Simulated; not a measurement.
Neutral rutherfordium, configuration [Rn] 5f14 6d1 7s2 7d1 (not the ground configuration). Calculated with a radial shooting solver on a logarithmic mesh with Libxc functionals: scalar-relativistic Kohn-Sham, RPBE, spin-polarised, spherical densities, finite nucleus; open shells are filled with parallel spins first (spin-orbit coupling, left out, can overturn this in heavy ions); Fermi nuclear charge, rms radius 5.95 fm (estimated from 0.836 A^(1/3) + 0.57 fm).

Radial electron density D(r) = 4 pi r^2 rho(r):

```
   r/bohr * D(r) (the largest magnitude, 206, reaches the edge; | marks zero)
0.0008216 |        *
 0.001178 |             *
 0.001675 |                   *
 0.002381 |                          *
 0.003413 |                                  *
 0.004853 |                                       *
   0.0069 |                                         *
  0.00989 |                                      *
  0.01406 |                                   *
     0.02 |                                        *
  0.02866 |                                                     *
  0.04075 |                                                      *
  0.05795 |                                            *
  0.08306 |                                                   *
   0.1181 |                                                   *
   0.1679 |                                    *
   0.2407 |                                         *
   0.3422 |                         *
   0.4866 |               *
   0.6975 |             *
   0.9918 |      *
     1.41 |  *
    2.005 |*
    2.874 *
    4.087 *
    5.811 *
    8.329 *
    11.84 *
    16.84 *
    24.14 *
```

D(r) has 6 maxima, at r = 0.00652, 0.0350, 0.101, 0.241, 0.553, 10.1 bohr, and minima at 0.0141, 0.0623, 0.173, 0.475, 6.40 bohr, inside which lie 1.80, 10.66, 30.29, 63.09, 103.06 electrons.

The calculation behind this took 0.55 s on one thread (processor not recorded).
